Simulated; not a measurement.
Reactions of `CO[SiH](C)S`.

Isolated molecules relaxed with PBE0-D4/def2-TZVP; ΔE leaves out vibrations. CBS: MP2 limit from def2 TZ/QZ plus the TZ coupled-cluster correction, frozen cores. This one scheme is used for every species. Functionals use def2-TZVPP. No spin–orbit coupling; open shells (•) take unrestricted orbitals. For Ge, Se, Ti outer-core shells are correlated without core-valence functions, which leaves a few kJ/mol of doubt a bond. Scalar relativity is left out up to krypton. Each species was taken in one conformer, which may not be the lowest. Close contacts that the SMILES don't draw, and that count in the energies: Al···S 2.52 Å in `C[SiH](S)[SiH2][AlH2]`.

```json
{"reaction": "`CO[SiH](C)S` + NH₃ → `CO[SiH](N)S` + CH₄", "HF/CBS(def2) (kJ/mol)": "-74", "PBE0-D4 (kJ/mol)": "-59"}
{"reaction": "`CO[SiH](C)S` + `[F][Ti]([F])([F])[SeH]` → `C[SiH](F)S` + `C[O][Ti]([F])([F])[SeH]`", "HF/CBS(def2) (kJ/mol)": "-28", "PBE0-D4 (kJ/mol)": "-21"}
{"reaction": "`CO[SiH](C)S` + `N[SiH2][AlH2]` → `C[SiH](S)[SiH2][AlH2]` + `CON`", "HF/CBS(def2) (kJ/mol)": "361", "PBE0-D4 (kJ/mol)": "269"}
{"reaction": "`CO[SiH](C)S` + `[SiH3]N[SiH](Cl)Cl` → `C[SiH](S)N[SiH3]` + `CO[SiH](Cl)Cl`", "HF/CBS(def2) (kJ/mol)": "-1", "PBE0-D4 (kJ/mol)": "-2"}
{"reaction": "`CO[SiH](C)S` + BH₃ → `B[SiH](C)OC` + H₂S", "HF/CBS(def2) (kJ/mol)": "99", "PBE0-D4 (kJ/mol)": "93"}
{"reaction": "`CO[SiH](C)S` + `C=CN[SiH3]` → `C=CN(C)[SiH3]` + `C[SiH](O)S`", "HF/CBS(def2) (kJ/mol)": "-17", "PBE0-D4 (kJ/mol)": "-33"}
{"reaction": "`CO[SiH](C)S` + NH₃ → `CO[SiH](C)N` + H₂S", "HF/CBS(def2) (kJ/mol)": "-3", "PBE0-D4 (kJ/mol)": "15"}
{"reaction": "`CO[SiH](C)S` → `[SH]`• + `CO[SiH]C`•", "HF/CBS(def2) (kJ/mol)": "290", "PBE0-D4 (kJ/mol)": "398"}
{"reaction": "`CO[SiH](C)S` + `[F][Ge][SH]` → `CO[SiH](C)F` + `[SH][Ge][SH]`", "HF/CBS(def2) (kJ/mol)": "-87", "PBE0-D4 (kJ/mol)": "-75"}
```

Give the CCSD(T)/CBS values in the same order. (Best estimate.)

Computed: -62, -32, 304, -3, 97, -35, 10, 411, -80 kJ/mol.

Largest T1 diagnostic: 0.023, for `[F][Ti]([F])([F])[SeH]`.

Wall-clock times of runs on species here (2 to 14 atoms): PBE0-D4/def2-TZVPP single point (25 runs), 0.25 to 8 s each on 2 to 4 threads, plus one NVIDIA H100 GPU for 3 of the runs; PBE0-D4/def2-TZVP vibrational analysis (21 runs), 1.7 s to 4.5 min each on 2 to 4 threads, plus one NVIDIA H100 GPU for one of the runs. They ran on various AMD EPYC, Arm Neoverse and Intel Xeon processors (where recorded). Some hosts and some GPUs were shared with other jobs. The program was a development build.
